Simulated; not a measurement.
S3+, 13 electrons, occupied as [Ne] 3s2 3p1. All-electron calculation, non-relativistic Kohn-Sham, Wu-Cohen GGA, spin-unpolarised, spherical densities, point nucleus. Program: a radial shooting solver on a logarithmic mesh with Libxc functionals.

Normalised radial functions P(r) = r R(r), r in bohr:

```
   r/bohr * 1s, o 2p, + 3s (the largest magnitude, 2.85, reaches the edge; | marks zero, & curves that meet)
 0.003129                             &   *
 0.004485                             &    *
 0.006377                             o+     *
  0.00914                             o+       *
    0.013                             o+          *
  0.01863                             o +             *
  0.02649                             |o+                 *
  0.03796                             |o+                     *
  0.05398                             | &                        *
  0.07737                             | + o                      *
     0.11                             |+     o               *
   0.1577                            +|         o     *
   0.2242                          +  |       *   o
   0.3214                         +   |  *          o
    0.457                          +  |*          o
    0.655                             *+       o
   0.9314                             *   o +
    1.335                             *o       +
    1.898                             &      +
    2.721                             &  +
    3.869                             &+
    5.545                             &
```

1s: eigenvalue -2439.4 eV, 0 radial nodes, <r> = 0.0974 bohr, 90 % of the charge inside 0.174 bohr. 2p: eigenvalue -198.32 eV, 0 radial nodes, <r> = 0.442 bohr, 90 % of the charge inside 0.735 bohr. 3s: eigenvalue -52.083 eV, 2 radial nodes at r = 0.130, 0.598 bohr, <r> = 1.52 bohr, 90 % of the charge inside 2.25 bohr.

Cost: the run behind this took 0.08 s of wall time on one thread (processor not recorded).
